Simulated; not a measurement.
All-electron atom: Lv in [Rn] 5f14 6d10 7s2 7p4 (a chosen configuration; the ground configuration is not known). Calculated with a radial shooting solver on a logarithmic mesh with Libxc functionals: scalar-relativistic Kohn-Sham, Wu-Cohen GGA, spin-polarised, spherical densities, point nucleus; open shells are filled with parallel spins first (spin-orbit coupling, left out, can overturn this in heavy ions).

Normalised radial functions P(r) = r R(r), r in bohr:

| r | 7s up |
|---|---|
| 0.0008216 | 0.0698 |
| 0.001131 | 0.0780 |
| 0.001558 | 0.0850 |
| 0.002146 | 0.0892 |
| 0.002932 | 0.0883 |
| 0.004037 | 0.0794 |
| 0.00556 | 0.0587 |
| 0.007656 | 0.0235 |
| 0.01054 | -0.0257 |
| 0.01452 | -0.0802 |
| 0.02 | -0.1191 |
| 0.02754 | -0.1101 |
| 0.03792 | -0.0287 |
| 0.05222 | 0.1003 |
| 0.07135 | 0.1704 |
| 0.09825 | 0.0638 |
| 0.1353 | -0.1651 |
| 0.1863 | -0.1979 |
| 0.2566 | 0.1174 |
| 0.3534 | 0.3082 |
| 0.4866 | -0.0678 |
| 0.6702 | -0.4557 |
| 0.9229 | -0.1252 |
| 1.271 | 0.5750 |
| 1.75 | 0.8607 |
| 2.391 | 0.6337 |
| 3.293 | 0.2761 |
| 4.535 | 0.0690 |
| 6.245 | 0.0087 |
| 8.6 | 0.0005 |

7s up: eigenvalue -22.304 eV, 6 radial nodes at r = 0.00900, 0.0409, 0.108, 0.232, 0.468, 0.978 bohr, <r> = 1.95 bohr, 90 % of the charge inside 2.79 bohr.

The run behind this took 0.36 s on one thread (processor not recorded).
